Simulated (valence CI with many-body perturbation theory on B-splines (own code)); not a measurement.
Values are calculated unless marked as measured or tabulated.
## Pa LIX: input, log and results

The program does CI of the valence electrons with many-body perturbation theory for a frozen closed Dirac-Fock core.

Command, and the settings that its task file holds:

```sh
python run_cv.py task.json out
```

```
atom Pa  Z=91  mass_number=231  rms_radius_fm=5.6995
core [Ar] 3d10
valence 4s2 5p3
avg = 1
basis = S
breit = 1
cap = 10000
capref = 1200
cscale = 1
de = 0.0
dress = 0
eps = 2e-08
extrap = 1
h = 0.27
hh = 1
l2 = 3
lcore = 6
maxit = 60
n2 = 5
natural = 1
nlev = 20
nno = [3, 3, 3, 2, 1]
nroot = 26
nsp = [3, 3, 2, 1, 0]
pt2 = 1
qed = 1
rpa = 1
s1 = 1
s2 = 1
s3 = 1
screen = 1
tol = 2e-05
whole = 1
```

What became of the run, and why?

It gave no result: the start configuration must fill the lowest shells above the core. The program said: "5p is not the lowest shell of its kind above the core".

Run time: the run behind this lasted 0.3 s of wall time on one thread of Intel Xeon Platinum 8375C (Ice Lake). The host was shared with other jobs, which can slow a run.
